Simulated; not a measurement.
Task: Coulomb parameter of the 3d shell of neutral cobalt in the model configuration [Ar] 3d7.5 4s1.5, as a second difference U = [E(n + 0.5) + E(n - 0.5) - 2 E(n)] / (0.5)^2 with all orbitals relaxed. "Bare": the charge of the atom changes with n. "Screened": the 4s shell takes up the change at fixed total charge, which measures U(3d,3d) + U(4s,4s) - 2 U(3d,4s). All-electron calculation, scalar-relativistic Kohn-Sham, LDA (Slater exchange, Perdew-Wang correlation), spin-unpolarised, spherical densities, finite nucleus; Fermi nuclear charge, rms radius 3.7875 fm. Program: a radial shooting solver on a logarithmic mesh with Libxc functionals. Estimate both.

Result: U(bare) = 11.590 eV, U(screened by 4s) = 2.891 eV, against the Slater integral F0(3d,3d) = 23.114 eV with frozen orbitals. The step up makes a negative ion, whose loosely bound charge lowers the bare value.

Run times: 5 timed runs behind this took 0.09 to 0.54 s of wall time each (median 0.09 s), on one thread (processor not recorded).
